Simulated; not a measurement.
`B[NH][AlH][Cl]` + `CC(F)([SiH3])[SiH3]` → `BC(C)(F)[SiH3]` + `[SiH3][NH][AlH][Cl]`  (redistribution)

Program: an electronic-structure code. Geometries: PBE0-D4/def2-TZVP. ΔE: electronic, gas phase. CCSD(T)/CBS adds triple-zeta CCSD(T) − MP2 to the extrapolated MP2 energy (def2 sets, frozen cores). Functionals use def2-TZVPP. Each species was taken in one conformer, which may not be the lowest. Close contacts that the SMILES don't draw, and that count in the energies: H···Al 1.99 Å in `B[NH][AlH][Cl]`.

```tsv
level	ΔE (kJ/mol)
r2SCAN-D4	44.8
ωB97M-V	44.6
r2SCAN	44.5
PBE0	45.7
HF/def2-QZVPP	31.8
MP2/def2-QZVPP	43.1
SCS-MP2/def2-QZVPP	42.3
CCSD/CBS(def2)	43.7
```

Q: What does CCSD(T)/CBS give? (Estimate.)

A: The calculation gave: +45.8 kJ/mol. The listed levels differ from it by -1.0, -1.2, -1.3, -0.1, -14.0, -2.7, -3.5, -2.1 kJ/mol.

Largest T1 diagnostic among the species: 0.013.

In def2-TZVPP, CCSD(T) changes the Hartree–Fock value by +13.0 kJ/mol (the triples alone add +2.1 kJ/mol) and MP2 changes it by +10.7 kJ/mol.

CCSD(T)/CBS has its own doubt, a few kJ/mol and more with outer-core shells, so smaller differences from it don't rank the levels.

Wall-clock times of runs on species here (8 to 14 atoms): PBE0-D4/def2-TZVPP single point (4 runs), 1.2 to 5.5 s each; CCSD(T)/def2-TZVPP single point (4 runs), 17 s to 12 min each. They ran on 2 to 4 threads of various AMD EPYC, Arm Neoverse and Intel Xeon processors. The hosts were shared, so the times are rough. The program was a development build.
